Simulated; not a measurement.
Starting geometry of a relaxation: NbCl5 (intended: SMILES [Cl][Nb]([Cl])([Cl])([Cl])[Cl]), all coordinates scaled by 1.25.

```xyz
6

Nb    -0.0018     0.0006    -0.0016
Cl     2.3571    -0.5180    -1.4650
Cl     1.1870    -1.2249     2.3175
Cl    -1.1911     1.2275    -2.3231
Cl    -2.0769    -1.9071     0.0497
Cl    -0.2744     2.4219     1.4226
```
Charge 0, spin multiplicity 1.

Q: Does this structure survive relaxation with PBE0/def2-TZVP with def2 ECPs, restricted, and what comes out?

A: After 6 energy evaluations the energy has fallen by 183.9 kcal/mol and the intended bonds are there. The end point (D3h): minimum.

Final geometry:
```xyz
6

Nb    -0.0001     0.0000     0.0000
Cl     1.8863    -0.4114    -1.1800
Cl     0.9513    -0.9857     1.8654
Cl    -0.9520     0.9855    -1.8652
Cl    -1.6658    -1.5312     0.0410
Cl    -0.2199     1.9429     1.1389
```

Bonds are judged by distance (1.2 times the sum of covalent radii, 1.32 for bridging hydrogen, 1.5 where pieces are held stiffly; atoms across a flat four-ring of two O, N, S or halogen bridges, and doubly bridged s-block atoms, are not joined).

The first relaxation and Hessian took around 6 core-minutes (rough).
